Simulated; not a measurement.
Exchange energies: the exact (Fock) value of the Kohn-Sham orbitals and density-functional approximations, in hartree. Species: Be+ [He] 2s1; N5+ [He]; Bh [Rn] 5f14 6d5 7s2; Zr4+ [Kr]. Calculated with a radial shooting solver on a logarithmic mesh with Libxc functionals: non-relativistic Kohn-Sham, PBE, spin-polarised, spherical densities, point nucleus. Every spin shell is full or empty, so the densities are truly spherical. Functionals are evaluated on that one density, not self-consistently.

| functional | Be+ | N5+ | Bh | Zr4+ |
|---|---|---|---|---|
| exact | -2.49616 | -4.13997 | -553.071 | -109.439 |
| LDA | -2.1614 | -3.5558 | -534.66 | -103.54 |
| PBE | -2.4663 | -4.0644 | -551.24 | -108.93 |
| PBEsol | -2.3574 | -3.8861 | -544.24 | -106.71 |
| RPBE | -2.5076 | -4.1345 | -551.74 | -109.20 |
| PW91 | -2.4742 | -4.0769 | -553.24 | -109.40 |
| PW86 | -2.5102 | -4.1381 | -550.39 | -109.35 |
| OPTX | -2.4951 | -4.1225 | -565.38 | -110.48 |
| B86b | -2.4890 | -4.1039 | -552.91 | -109.44 |
| EV93 | -2.6118 | -4.3072 | -549.85 | -109.29 |
| APBE | -2.5057 | -4.1289 | -554.08 | -109.82 |
| revTPSS | -2.5033 | -4.1444 | -548.18 | -108.48 |
| SCAN | -2.4965 | -4.1455 | -552.91 | -109.68 |
| r2SCAN | -2.4957 | -4.1455 | -551.70 | -109.37 |
| Tao-Mo | -2.5101 | -4.1476 | -548.50 | -108.63 |
| TASK | -2.4673 | -4.1455 | -544.08 | -106.86 |

Time and hardware: 4 timed runs behind this took 0.12 to 0.53 s of wall time each, on one thread of Arm Neoverse N1. The hosts were shared, so the times are rough.
